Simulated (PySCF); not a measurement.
# Po⁴⁹⁺: ionisation energy

Po⁴⁹⁺ [Ar] 3d10 4s2 4p5 [4p1/2^2 4p3/2^3, M_J = 3/2] → Po⁵⁰⁺ [Ar] 3d10 4s2 4p4 [4p1/2^2 4p3/2^2, M_J = 2], as a difference of total energies. All numbers are calculated (PySCF 2.14, the two-component X2C-1e Hamiltonian, in an even-tempered Gaussian basis (16 s from 7.1 bohr⁻², ratio 2.8; 14 p from 9.3 bohr⁻², ratio 2.8; 8 d from 16 bohr⁻², ratio 2.8; 4 f from 42 bohr⁻², ratio 3)). Correlated levels: [Ne] frozen; the 78 highest virtual spinors dropped. "Screened" scales the spin-orbit matrix elements by Boettger's factors to mimic the two-electron term; Breit and QED terms are absent.

Question: Order these methods by the ionisation energy they give, lowest first.
A. GMP2 (spin-free)
B. GHF (screened spin-orbit)
C. GHF (spin-free)
D. GMP2 (screened spin-orbit)

Answer: B (2796.4 eV), D (2797.9 eV), C (2847.4 eV), A (2848.8 eV).

Breit and QED terms and the two-electron picture change are absent.

The spin-free rows relax to the high-spin LS determinant and lack the spin-orbit shift.

The labels give the starting determinants; with spin-orbit coupling the two ends relaxed to ⟨J²⟩ = 3.75, ⟨L²⟩ = 2.12, ⟨S²⟩ = 0.87 and ⟨J²⟩ = 6.00, ⟨L²⟩ = 3.37, ⟨S²⟩ = 1.48.

For comparison: 2803 ± 4 eV (theoretical estimate listed by NIST; NIST Atomic Spectra Database, ionization energies).
